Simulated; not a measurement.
The inner images of a band of CH3BN2O (8 atoms, charge 0, multiplicity 1) are given out of order.

Method: RKS PBE/def2-SVP.

Image 0:

```xyz
8
Properties=species:S:1:pos:R:3
N 1.558 -1.676 1.326
C 0.832 -0.981 0.720
B -0.164 -0.088 -0.098
N 0.101 1.285 -0.233
O -1.281 -0.642 -0.677
H 0.914 1.739 0.177
H -0.518 1.904 -0.756
H -1.351 -1.598 -0.514
```

Image 6:

```xyz
8
Properties=species:S:1:pos:R:3
N 1.849 -1.506 1.472
C 1.005 -1.000 0.833
B -0.100 -0.285 -0.016
N 0.037 1.103 -0.234
O -1.119 -1.077 -0.481
H 0.822 1.632 0.143
H -0.620 1.671 -0.769
H -1.782 -0.594 -1.003
```

Task: Put them in order from the first end to the last, with their energies above the first end.
A.
```xyz
8
Properties=species:S:1:pos:R:3
N 1.690 -1.566 1.432
C 0.885 -0.979 0.811
B -0.186 -0.144 0.016
N 0.104 1.204 -0.234
O -1.406 -0.647 -0.390
H 0.951 1.680 0.073
H -0.560 1.782 -0.751
H -1.386 -1.389 -1.012
```
B.
```xyz
8
Properties=species:S:1:pos:R:3
N 1.641 -1.590 1.387
C 0.851 -0.988 0.762
B -0.185 -0.117 -0.037
N 0.110 1.242 -0.222
O -1.369 -0.599 -0.547
H 0.948 1.703 0.125
H -0.527 1.834 -0.755
H -1.378 -1.542 -0.768
```
C.
```xyz
8
Properties=species:S:1:pos:R:3
N 1.730 -1.565 1.446
C 0.914 -0.959 0.860
B -0.183 -0.170 0.055
N 0.092 1.170 -0.261
O -1.378 -0.788 -0.264
H 0.951 1.646 0.017
H -0.582 1.760 -0.751
H -1.453 -1.152 -1.160
```
D.
```xyz
8
Properties=species:S:1:pos:R:3
N 1.758 -1.559 1.459
C 0.929 -0.951 0.894
B -0.167 -0.198 0.061
N 0.074 1.150 -0.267
O -1.279 -0.939 -0.272
H 0.925 1.633 0.023
H -0.596 1.747 -0.752
H -1.552 -0.940 -1.201
```
E.
```xyz
8
Properties=species:S:1:pos:R:3
N 1.814 -1.545 1.449
C 0.968 -0.969 0.878
B -0.138 -0.241 0.039
N 0.047 1.128 -0.251
O -1.178 -1.043 -0.358
H 0.882 1.630 0.055
H -0.627 1.719 -0.737
H -1.677 -0.737 -1.132
```

Result: B (+0.08 eV), A (+0.26 eV), C (+0.37 eV), D (+0.29 eV), E (+0.16 eV).

Time of the run: 110 s on 1 thread of Intel(R) Xeon(R) Platinum 8488C (Sapphire Rapids), with other jobs on the host, peak memory 0.14 GiB.
